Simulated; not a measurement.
Starting geometry of a relaxation: CH3F, start shape: seesaw, trans F/H.

```xyz
5

C     -0.1113    -0.1928    -0.0541
F     -0.1113    -0.1928     1.3295
H     -0.1113    -0.1928    -1.1672
H      1.0018    -0.1928    -0.0541
H     -0.6679     0.7712    -0.0541
```
Charge 0, spin multiplicity 1.

### Question
Does this structure survive relaxation with PBE-D3(BJ)/def2-TZVP, restricted as run, and what comes out?

### Answer
After 8 energy evaluations the energy has fallen by 93.6 kcal/mol and the intended bonds are there, in a shape that is tetrahedral. The end point (C3v): minimum.

Final distances C1–F2 1.395 Å, C1–H3 1.100 Å, C1–H4 1.100 Å, C1–H5 1.100 Å; angles at C1 109, 109, 109, 110, 110, 110°.

Bonds are judged by distance (1.2 times the sum of covalent radii, 1.32 for bridging hydrogen, 1.5 where pieces are held stiffly; atoms across a flat four-ring of two O, N, S or halogen bridges, and doubly bridged s-block atoms, are not joined).
